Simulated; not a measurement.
Bh2+, configuration [Rn] 5f14 6d4 6f1 (not the ground configuration).

Method: Dirac Kohn-Sham, BP86, spin-unpolarised, spherical densities, finite nucleus; open shells fill j = l - 1/2 first; Fermi nuclear charge, rms radius 5.97 fm (estimated from 0.836 A^(1/3) + 0.57 fm); computed with a radial shooting solver on a logarithmic mesh with Libxc functionals.

Energy parts (eV):
total: -1137293.98
kinetic: 1547400.71
electron-nucleus: -3076980.14
Hartree: 409800.44
exchange-correlation: -17514.98

Orbitals (lengths in bohr, moments of r in powers of bohr; r(max) is where P^2 peaks):
[
 {"orbital": "1s1/2", "occ.": "2", "eigenvalue (eV)": "-169284.0", "r(max)": "0.005945", "<r^4>": "8.336e-08"},
 {"orbital": "2s1/2", "occ.": "2", "eigenvalue (eV)": "-33657.84", "r(max)": "0.03779", "<r^4>": "0.00001033"},
 {"orbital": "2p1/2", "occ.": "2", "eigenvalue (eV)": "-32719.55", "r(max)": "0.02538", "<r^4>": "5.526e-06"},
 {"orbital": "2p3/2", "occ.": "4", "eigenvalue (eV)": "-24326.63", "r(max)": "0.03651", "<r^4>": "0.00001445"},
 {"orbital": "3s1/2", "occ.": "2", "eigenvalue (eV)": "-8909.486", "r(max)": "0.1081", "<r^4>": "0.0003692"},
 {"orbital": "3p1/2", "occ.": "2", "eigenvalue (eV)": "-8457.694", "r(max)": "0.09874", "<r^4>": "0.0003014"},
 {"orbital": "3p3/2", "occ.": "4", "eigenvalue (eV)": "-6450.058", "r(max)": "0.1204", "<r^4>": "0.0006032"},
 {"orbital": "3d3/2", "occ.": "4", "eigenvalue (eV)": "-5740.795", "r(max)": "0.09141", "<r^4>": "0.0003668"},
 {"orbital": "3d5/2", "occ.": "6", "eigenvalue (eV)": "-5378.442", "r(max)": "0.09685", "<r^4>": "0.0004401"},
 {"orbital": "4s1/2", "occ.": "2", "eigenvalue (eV)": "-2487.001", "r(max)": "0.2393", "<r^4>": "0.007020"},
 {"orbital": "4p1/2", "occ.": "2", "eigenvalue (eV)": "-2269.771", "r(max)": "0.2338", "<r^4>": "0.006840"},
 {"orbital": "4p3/2", "occ.": "4", "eigenvalue (eV)": "-1708.635", "r(max)": "0.2739", "<r^4>": "0.01249"},
 {"orbital": "4d3/2", "occ.": "4", "eigenvalue (eV)": "-1368.660", "r(max)": "0.2601", "<r^4>": "0.01207"},
 {"orbital": "4d5/2", "occ.": "6", "eigenvalue (eV)": "-1273.784", "r(max)": "0.2707", "<r^4>": "0.01403"},
 {"orbital": "4f5/2", "occ.": "6", "eigenvalue (eV)": "-826.4717", "r(max)": "0.2230", "<r^4>": "0.01203"},
 {"orbital": "4f7/2", "occ.": "8", "eigenvalue (eV)": "-799.1243", "r(max)": "0.2275", "<r^4>": "0.01291"},
 {"orbital": "5s1/2", "occ.": "2", "eigenvalue (eV)": "-625.7160", "r(max)": "0.4804", "<r^4>": "0.1066"},
 {"orbital": "5p1/2", "occ.": "2", "eigenvalue (eV)": "-531.5152", "r(max)": "0.4867", "<r^4>": "0.1189"},
 {"orbital": "5p3/2", "occ.": "4", "eigenvalue (eV)": "-377.2595", "r(max)": "0.5640", "<r^4>": "0.2190"},
 {"orbital": "5d3/2", "occ.": "4", "eigenvalue (eV)": "-239.7453", "r(max)": "0.5882", "<r^4>": "0.3088"},
 {"orbital": "5d5/2", "occ.": "6", "eigenvalue (eV)": "-217.3997", "r(max)": "0.6111", "<r^4>": "0.3650"},
 {"orbital": "5f5/2", "occ.": "6", "eigenvalue (eV)": "-59.9531", "r(max)": "0.6804", "<r^4>": "1.135"},
 {"orbital": "5f7/2", "occ.": "8", "eigenvalue (eV)": "-55.8633", "r(max)": "0.6945", "<r^4>": "1.276"},
 {"orbital": "6s1/2", "occ.": "2", "eigenvalue (eV)": "-118.7374", "r(max)": "0.9782", "<r^4>": "2.190"},
 {"orbital": "6p1/2", "occ.": "2", "eigenvalue (eV)": "-87.6165", "r(max)": "1.040", "<r^4>": "3.145"},
 {"orbital": "6p3/2", "occ.": "4", "eigenvalue (eV)": "-59.7915", "r(max)": "1.245", "<r^4>": "6.924"},
 {"orbital": "6d3/2", "occ.": "4", "eigenvalue (eV)": "-25.9860", "r(max)": "1.563", "<r^4>": "26.22"},
 {"orbital": "6d5/2", "occ.": "0", "eigenvalue (eV)": "-23.9192", "r(max)": "1.652", "<r^4>": "33.01"},
 {"orbital": "6f5/2", "occ.": "1", "eigenvalue (eV)": "-6.5173", "r(max)": "4.618", "<r^4>": "1483"},
 {"orbital": "6f7/2", "occ.": "0", "eigenvalue (eV)": "-6.4855", "r(max)": "4.664", "<r^4>": "1522"}
]

The highest occupied level is 6f5/2 at -6.517 eV. The configuration is held as typed, so some empty levels lie below it. Summed over all electrons, <r^2> = 83.11 bohr^2, which gives a Langevin (diamagnetic) susceptibility term of -65.8 x 10^-6 cm^3/mol.

The run behind this took 0.18 s of wall time on one thread (processor not recorded).
